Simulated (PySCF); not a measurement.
AlH₆OP, neutral, multiplicity 1. Atoms are numbered in the order given.

```xyz
9

Al    -0.8897     0.1201     0.6904
H     -0.6544    -0.9460     1.8626
H     -2.1059    -0.0212    -0.3324
O     -0.2668     1.7206     0.8733
H      0.2424     1.9913     1.6385
P      0.8288    -0.8653    -0.9842
H      2.2010    -1.0172    -0.6544
H      0.9896    -0.1850    -2.2180
H      0.5953    -2.1683    -1.4946
```
Charge 0, spin multiplicity 1.

Geometry optimised at PBE0-D3(BJ)/def2-SVP.

Method: HF/def2-TZVPD (PySCF).

Computed frontier levels, gap, dipole moment and polarisability:
```yaml
highest_occupied_level: -10.84 eV
lowest_empty_level: 1.51 eV
orbital_gap: 12.35 eV
dipole_moment: 4.17 D
quadrupole, principal values (traceless, Buckingham form, about the centre of nuclear charge): -7.59, -1.11, 8.71 D·Å
mean_static_polarisability: 59.0 bohr³ (8.74 Å³)
polarisability_principal_values: 54.1, 55.8, 67.1 bohr³
```
